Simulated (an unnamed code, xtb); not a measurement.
One start, two levels: MoF3Cl3, start shape: pentagonal pyramidal, Cl at the apex.

```xyz
7

Mo     0.0196    -0.1656    -0.0559
Cl     0.8271     1.5460     1.7457
Cl    -0.2293     1.4998    -2.0539
Cl    -2.4717     0.6084    -0.2021
F     -1.1722    -1.4152     1.2308
F      1.2084    -1.8471     0.5742
F      1.8182    -0.2264    -1.2388
```
Charge 0, spin multiplicity 1.

With GFN2-xTB as run in xtb the first stationary point (minimum) lies 372.8 kJ/mol below the start; the intended bonds are there, in a shape that is octahedral, trans Cl/F, Cl/F, Cl/F; point group C3v.

Q: What does B3LYP (VWN5)-D3(BJ)/def2-TZVP with def2 ECPs, restricted in the unnamed code give from the same start?

A: The same connectivity: the first stationary point (minimum) lies 574.8 kJ/mol below the start; the intended bonds are there, in a shape that is octahedral, trans Cl/F, Cl/F, Cl/F; point group C3v.
Distances (Å): Mo1–Cl2 2.273, Mo1–Cl3 2.273, Mo1–Cl4 2.273, Mo1–F5 1.853, Mo1–F6 1.853, Mo1–F7 1.853; angles (°): Cl2–Mo1–Cl3 93.0, Cl2–Mo1–Cl4 93.0, Cl2–Mo1–F5 89.8, Cl2–Mo1–F6 175.9, Cl2–Mo1–F7 89.8, Cl3–Mo1–Cl4 93.0, Cl3–Mo1–F5 175.9, Cl3–Mo1–F6 89.8, Cl3–Mo1–F7 89.8, Cl4–Mo1–F5 89.8, Cl4–Mo1–F6 89.8, Cl4–Mo1–F7 175.9, F5–Mo1–F6 87.2, F5–Mo1–F7 87.2 (the first ones only). B3LYP (VWN5)-D3(BJ): Another start of this set ends 4.97 kJ/mol lower at this level (octahedral, trans Cl/Cl, Cl/F, F/F; that end against this one: sorted bond angles differing by up to 91°; C2v). Bonds are judged by distance (1.2 times the sum of covalent radii, 1.32 for bridging hydrogen, 1.5 where pieces are held stiffly; atoms across a flat four-ring of two O, N, S or halogen bridges, and doubly bridged s-block atoms, are not joined).
